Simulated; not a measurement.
Input:

Input:
```yaml
crystal:
  periodic: [false, false, false]
  atoms:
    - {symbol: K, position_ang: [-0.00000000, -0.00000000, -2.51529452]}
    - {symbol: K, position_ang: [0.00000000, 0.00000000, 2.51529452]}
basis:
  gaussian:
    orbitals: def2-TZVP
hamiltonian:
  xc: {name: r2SCAN}
total_charge: 1
magnetization: {spin_polarized: true, initial_magnetization: 1}
relax: {f_tol: 0.003, max_steps: 100}
```

Which total energy does the run end on?

-1199.61592 Eh (r2SCAN/def2-TZVP). The basis has 66 functions.
